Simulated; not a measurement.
[Co(en)(ox)2]2- (C₆H₈CoN₂O₈²⁻), relaxed as a quartet with UKS r2SCAN-D4/def2-SVP, starting from the GFN2-xTB (ALPB water) geometry. Force threshold 0.03 eV/Å.

A multiply charged anion in the gas phase is held together partly by the finite basis. The highest occupied level of the charge -2 quartet lies above zero (up to 3.33 eV). The electron is either unbound and held by the finite basis, or the level is raised by self-interaction error.

Start:

```xyz
25

Co   -0.160   -0.135   -0.098
N     1.159    1.541   -0.580
C     1.700    2.135    0.649
C     2.072    1.001    1.604
N     0.887    0.157    1.799
H     1.906    1.155   -1.153
H     0.638    2.217   -1.128
H     2.575    2.760    0.443
H     0.909    2.738    1.097
H     2.844    0.383    1.145
H     2.436    1.410    2.553
H     0.220    0.609    2.420
H     1.130   -0.751    2.181
O    -0.901   -0.541   -2.122
C    -0.786   -1.770   -2.369
O    -1.481   -2.423   -3.162
C     0.400   -2.489   -1.632
O     0.689   -3.649   -1.953
O     1.018   -1.792   -0.784
O    -1.931    1.031    0.235
C    -2.978    0.346    0.089
O    -4.113    0.803   -0.098
C    -2.799   -1.208    0.232
O    -3.778   -1.944    0.033
O    -1.655   -1.582    0.599
```

```json
{"step": "1", "energy (eV)": "-63302.4991", "largest force component (eV/Å)": "2.546", "SCF passes": "101"}
{"step": "2", "energy (eV)": "-63303.2665", "largest force component (eV/Å)": "0.823", "SCF passes": "49"}
{"step": "3", "energy (eV)": "-63303.5808", "largest force component (eV/Å)": "0.310", "SCF passes": "44"}
{"step": "4", "energy (eV)": "-63303.7003", "largest force component (eV/Å)": "0.655", "SCF passes": "37"}
{"step": "5", "energy (eV)": "-63303.8369", "largest force component (eV/Å)": "0.556", "SCF passes": "39"}
{"step": "6", "energy (eV)": "-63303.9477", "largest force component (eV/Å)": "0.394", "SCF passes": "46"}
{"step": "7", "energy (eV)": "-63304.0448", "largest force component (eV/Å)": "0.529", "SCF passes": "51"}
{"step": "8", "energy (eV)": "-63304.1206", "largest force component (eV/Å)": "0.316", "SCF passes": "48"}
{"step": "9", "energy (eV)": "-63304.1762", "largest force component (eV/Å)": "0.734", "SCF passes": "49"}
{"step": "10", "energy (eV)": "-63304.2212", "largest force component (eV/Å)": "0.608", "SCF passes": "48"}
{"step": "11", "energy (eV)": "-63304.2606", "largest force component (eV/Å)": "0.493", "SCF passes": "48"}
{"step": "12", "energy (eV)": "-63304.2796", "largest force component (eV/Å)": "0.377", "SCF passes": "32"}
{"step": "13", "energy (eV)": "-63304.2977", "largest force component (eV/Å)": "0.197", "SCF passes": "40"}
{"step": "14", "energy (eV)": "-63304.3191", "largest force component (eV/Å)": "0.267", "SCF passes": "46"}
{"step": "15", "energy (eV)": "-63304.3311", "largest force component (eV/Å)": "0.173", "SCF passes": "39"}
{"step": "16", "energy (eV)": "-63304.3362", "largest force component (eV/Å)": "0.172", "SCF passes": "40"}
{"step": "17", "energy (eV)": "-63304.3368", "largest force component (eV/Å)": "0.136", "SCF passes": "44"}
{"step": "18", "energy (eV)": "-63304.3376", "largest force component (eV/Å)": "0.191", "SCF passes": "41"}
{"step": "19", "energy (eV)": "-63304.3399", "largest force component (eV/Å)": "0.038", "SCF passes": "35"}
{"step": "20", "energy (eV)": "-63304.3403", "largest force component (eV/Å)": "0.036", "SCF passes": "43"}
{"step": "21", "energy (eV)": "-63304.3407", "largest force component (eV/Å)": "0.029", "SCF passes": "32"}
```

Force components are those of the run's own axes.

End:

```csv
atom,x (Å),y (Å),z (Å)
Co1,-0.6212,-0.5155,-0.3706
N2,0.6195,1.3097,-0.7812
C3,1.2020,1.7970,0.4418
C4,1.6905,0.6050,1.2816
N5,0.5935,-0.3003,1.5048
H6,1.2496,1.1163,-1.5542
H7,-0.2437,1.7746,-1.0700
H8,2.0332,2.5282,0.3068
H9,0.4033,2.3145,1.0028
H10,2.4541,0.0584,0.6998
H11,2.1886,0.9759,2.2079
H12,-0.0277,-0.0984,2.2828
H13,0.8208,-1.2928,1.4160
O14,-0.3362,-0.7798,-2.3774
C15,0.5216,-1.6740,-2.7378
O16,0.8473,-1.9413,-3.8970
C17,1.2018,-2.4436,-1.5320
O18,2.1161,-3.2441,-1.7413
O19,0.7073,-2.1347,-0.3809
O20,-1.9723,1.0848,-0.3724
C21,-2.9048,1.0287,0.5178
O22,-3.6967,1.9305,0.8011
C23,-2.9672,-0.3586,1.2794
O24,-3.8674,-0.5691,2.0960
O25,-2.0121,-1.1715,0.9762
```

By distances, no bond broke or formed. The bond that changes most is Co1–O25, from 2.19 to 2.04 Å (atoms count from 1). A close non-bonded pair moves further: H13–O19, from 3.14 to 1.99 Å.

No frequencies were taken in this run, so the end may be a saddle point.

Run time 4.1 min (8 threads of Intel Xeon Platinum 8488C on a shared host).
